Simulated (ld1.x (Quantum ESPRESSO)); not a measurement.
**PBE TM dataset for Ho, scalar-relativistic all-electron reference.**

| Property | Result |
| --- | --- |
| Element | Ho |
| Generator | ld1.x (Quantum ESPRESSO) 7.5 |
| Type | norm-conserving Troullier–Martins (Kleinman–Bylander form) |
| Functional | PBE |
| Relativity | scalar-relativistic |
| Frozen core | [Kr] 4d10 |
| Valence charge | 21 |
| Reference configuration | 4f10 5s2 5p6 5d1 6s2 6p0 |
| Partial waves | 5s (bound): rc 2.05 bohr; 5d (bound): rc 2.55 bohr; 4f (bound): rc 1.00 bohr; 5p (bound): rc 1.70 bohr |
| Local potential | the p channel |
| Core correction | none |

Occupied shells without a wave of their own: 6s. They enter only through the test configuration that unscreens the potential.

All-electron outer shells of the reference configuration (PBE, scalar-relativistic, ld1.x):

| shell | level (eV) | outermost node (bohr) | outermost maximum (bohr) |
| --- | --- | --- | --- |
| 4p | -310.39 | 0.27 | 0.51 |
| 4d | -166.33 | 0.25 | 0.52 |
| 5s | -54.41 | 0.61 | 1.13 |
| 5p | -29.13 | 0.66 | 1.28 |
| 4f | -9.36 | – | 0.52 |
| 6s | -4.34 | 1.52 | 3.26 |
| 5d | -2.20 | 0.74 | 1.91 |
| 6p | -1.33 | 1.84 | 4.46 |

(1) Is a potential produced?

Answers

(1) No. ld1.x (Quantum ESPRESSO) 7.5 stopped with "run_pseudo: Errors in PS-KS equation": the pseudo-atom solver did not find the valence states with the expected number of nodes, which is the usual sign of a ghost state. Before that it printed "Warning: n=4, l=3 expected 0 nodes, found 1".

Time and hardware: the run behind this lasted 0.46 s of wall time on one thread (processor not recorded).
